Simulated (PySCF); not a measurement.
How do the members of this family differ from one of them?

PySCF, CAM-B3LYP/def2-SVPD, density fitting, gas phase; each molecule at its own PBE0-D3(BJ)/def2-SVP geometry, one conformer. Singlet excitations by full TDDFT with frozen cores and triplets by Tamm–Dancoff TDDFT. 

Torsions of the conformers computed, which needn't be the lowest (atom-mapped SMILES):
- `[CH2:1]=[CH:2]/[CH:3]=[CH:4]\[C:5]#[N:6]`: C1–C2–C3–C4 180°
- `[CH2:1]=[CH:2]/[CH:3]=[CH:4]\[N:5]([SiH3:6])[SiH3:7]`: C1–C2–C3–C4 175°, C3–C4–N5–Si6 144°
- `[CH2:1]=[CH:2]/[CH:3]=[CH:4]\[S@@:5]([CH3:6])=[O:7]`: C1–C2–C3–C4 -177°, C3–C4–S5–C6 111°
- `[CH2:1]=[CH:2]/[CH:3]=[CH:4]\[O:5][GeH3:6]`: C1–C2–C3–C4 180°, C3–C4–O5–Ge6 9°
- `[CH2:1]=[CH:2]/[CH:3]=[CH:4]\[B:5]([Cl:6])[Cl:7]`: C1–C2–C3–C4 180°, C3–C4–B5–Cl6 -179°
- `[CH2:1]=[CH:2]/[CH:3]=[CH:4]\[CH2:5][CH3:6]`: C1–C2–C3–C4 180°, C3–C4–C5–C6 114°
- `[CH2:1]=[CH:2]/[CH:3]=[CH:4]\[CH2:5][C:6]([F:7])([F:8])[F:9]`: C1–C2–C3–C4 180°, C3–C4–C5–C6 114°, C4–C5–C6–F7 179°
- `[CH2:1]=[CH:2]/[CH:3]=[CH:4]\[CH2:5][CH:6]=[CH2:7]`: C1–C2–C3–C4 180°, C3–C4–C5–C6 -114°, C4–C5–C6–C7 -116°
- `[CH2:1]=[CH:2]/[CH:3]=[CH:4]\[C:5]([F:6])([F:7])[C:8]([F:9])([F:10])[F:11]`: C1–C2–C3–C4 179°, C3–C4–C5–F6 158°, C4–C5–C8–F9 64°
- `[CH2:1]=[CH:2]/[CH:3]=[CH:4]\[CH2:5][O:6][CH3:7]`: C1–C2–C3–C4 180°, C3–C4–C5–O6 -177°, C4–C5–O6–C7 180°
- `[CH2:1]=[CH:2]/[CH:3]=[CH:4]\[S:5](=[O:6])(=[O:7])[C:8]([F:9])([F:10])[F:11]`: C1–C2–C3–C4 179°, C3–C4–S5–O6 162°, C4–S5–C8–F9 -173°
- `[CH2:1]=[CH:2]/[CH:3]=[CH:4]\[c:5]1[cH:6][cH:7][n:8][cH:9][cH:10]1`: C1–C2–C3–C4 175°, C3–C4–C5–C6 -37°
- `[CH2:1]=[CH:2]/[CH:3]=[CH:4]\[B:5]([F:6])[F:7]`: C1–C2–C3–C4 180°, C3–C4–B5–F6 0°
- `[CH2:1]=[CH:2]/[CH:3]=[CH:4]\[S:5][CH3:6]`: C1–C2–C3–C4 180°, C3–C4–S5–C6 180°
- `[H]/[N:6]=[CH:5]/[CH:4]=[CH:3]\[CH:2]=[CH2:1]`: C1–C2–C3–C4 180°, C3–C4–C5–N6 180°

Reference: `C=C/C=C\C#N`, with HOMO energy -8.66 eV, LUMO energy -1.14 eV, lowest singlet excitation 5.21 eV, lowest triplet excitation 2.79 eV, mean polarisability 71.8 au and dipole moment 4.39 D.

Changes against it:

```json
{"molecule": "C=C/C=C\\B(Cl)Cl", "Δ HOMO energy (eV)": "+0.04", "Δ LUMO energy (eV)": "-0.37", "Δ lowest singlet excitation (eV)": "-0.52", "Δ lowest triplet excitation (eV)": "-0.13", "Δ mean polarisability (au)": "+29.0", "Δ dipole moment (D)": "-1.58"}
{"molecule": "C=C/C=C\\CC", "Δ HOMO energy (eV)": "+0.93", "Δ LUMO energy (eV)": "+1.46", "Δ lowest singlet excitation (eV)": "+0.48", "Δ lowest triplet excitation (eV)": "+0.33", "Δ mean polarisability (au)": "+9.8", "Δ dipole moment (D)": "-3.84"}
{"molecule": "C=C/C=C\\CC(F)(F)F", "Δ HOMO energy (eV)": "+0.40", "Δ LUMO energy (eV)": "+0.99", "Δ lowest singlet excitation (eV)": "+0.55", "Δ lowest triplet excitation (eV)": "+0.32", "Δ mean polarisability (au)": "+9.8", "Δ dipole moment (D)": "-1.97"}
{"molecule": "C=C/C=C\\CC=C", "Δ HOMO energy (eV)": "+0.84", "Δ LUMO energy (eV)": "+1.27", "Δ lowest singlet excitation (eV)": "+0.37", "Δ lowest triplet excitation (eV)": "+0.31", "Δ mean polarisability (au)": "+23.5", "Δ dipole moment (D)": "-4.22"}
{"molecule": "C=C/C=C\\C(F)(F)C(F)(F)F", "Δ HOMO energy (eV)": "-0.12", "Δ LUMO energy (eV)": "+0.43", "Δ lowest singlet excitation (eV)": "+0.48", "Δ lowest triplet excitation (eV)": "+0.30", "Δ mean polarisability (au)": "+10.2", "Δ dipole moment (D)": "-1.46"}
{"molecule": "C=C/C=C\\COC", "Δ HOMO energy (eV)": "+0.85", "Δ LUMO energy (eV)": "+1.28", "Δ lowest singlet excitation (eV)": "+0.32", "Δ lowest triplet excitation (eV)": "+0.24", "Δ mean polarisability (au)": "+14.6", "Δ dipole moment (D)": "-3.10"}
{"molecule": "C=C/C=C\\S(=O)(=O)C(F)(F)F", "Δ HOMO energy (eV)": "-0.68", "Δ LUMO energy (eV)": "-0.37", "Δ lowest singlet excitation (eV)": "+0.16", "Δ lowest triplet excitation (eV)": "+0.21", "Δ mean polarisability (au)": "+24.7", "Δ dipole moment (D)": "+0.91"}
{"molecule": "C=C/C=C\\c1ccncc1", "Δ HOMO energy (eV)": "+0.73", "Δ LUMO energy (eV)": "+0.36", "Δ lowest singlet excitation (eV)": "-0.48", "Δ lowest triplet excitation (eV)": "+0.01", "Δ mean polarisability (au)": "+50.7", "Δ dipole moment (D)": "-1.76"}
{"molecule": "C=C/C=C\\B(F)F", "Δ HOMO energy (eV)": "+0.05", "Δ LUMO energy (eV)": "+0.16", "Δ lowest singlet excitation (eV)": "+0.03", "Δ lowest triplet excitation (eV)": "+0.07", "Δ mean polarisability (au)": "-2.4", "Δ dipole moment (D)": "-1.85"}
{"molecule": "C=C/C=C\\SC", "Δ HOMO energy (eV)": "+1.63", "Δ LUMO energy (eV)": "+1.27", "Δ lowest singlet excitation (eV)": "-0.54", "Δ lowest triplet excitation (eV)": "-0.04", "Δ mean polarisability (au)": "+22.0", "Δ dipole moment (D)": "-2.64"}
{"molecule": "[H]/N=C/C=C\\C=C", "Δ HOMO energy (eV)": "+0.56", "Δ LUMO energy (eV)": "+0.39", "Δ lowest singlet excitation (eV)": "-0.56", "Δ lowest triplet excitation (eV)": "-0.08", "Δ mean polarisability (au)": "+9.1", "Δ dipole moment (D)": "-1.86"}
```

Rows whose labels were lost:

| row | Δ HOMO energy (eV) | Δ LUMO energy (eV) | Δ lowest singlet excitation (eV) | Δ lowest triplet excitation (eV) | Δ mean polarisability (au) | Δ dipole moment (D) |
| --- | --- | --- | --- | --- | --- | --- |
| P | +0.65 | +0.57 | -0.68 | +0.28 | +22.9 | +0.33 |
| Q | +1.38 | +1.30 | -0.31 | +0.11 | +47.3 | -3.81 |
| R | +1.41 | +1.66 | +0.06 | +0.22 | +17.9 | -3.07 |

Problem. Which row belongs to which of `C=C/C=C\N([SiH3])[SiH3]`, `C=C/C=C\[S@@](C)=O` and `C=C/C=C\[O][GeH3]`?

Solution. P = `C=C/C=C\[S@@](C)=O`, Q = `C=C/C=C\N([SiH3])[SiH3]` and R = `C=C/C=C\[O][GeH3]`. P and Q are told apart most clearly by the dipole moment (+0.33 against -3.81 D); P and R are told apart most clearly by the dipole moment (+0.33 against -3.07 D); Q and R are told apart most clearly by the mean polarisability (+47.3 against +17.9 au).

Problem. Fit a straight line for the change of the lowest singlet excitation against that of the lowest triplet excitation over the labelled rows, and test it on P, Q and R.

Solution. Over the 11 labelled rows the slope is 2.53 eV/eV, the intercept -0.33 eV, r = 0.97 and the standard error 0.11 eV. P: predicted +0.38, computed -0.68 eV; Q: predicted -0.05, computed -0.31 eV; R: predicted +0.23, computed +0.06 eV. The mean miss is 0.5 eV, against 0.36 eV for guessing the labelled rows' mean: the line is of no use for them.

Timing: 15 timed runs behind this (TDDFT CAM-B3LYP/def2-SVPD; inputs of 11 to 19 atoms) took 24 s to 9.7 min of wall time each (median 87 s), on 1 to 2 threads of various AMD EPYC and Intel Xeon processors (where recorded). Some hosts were shared with other jobs, which can slow a run.
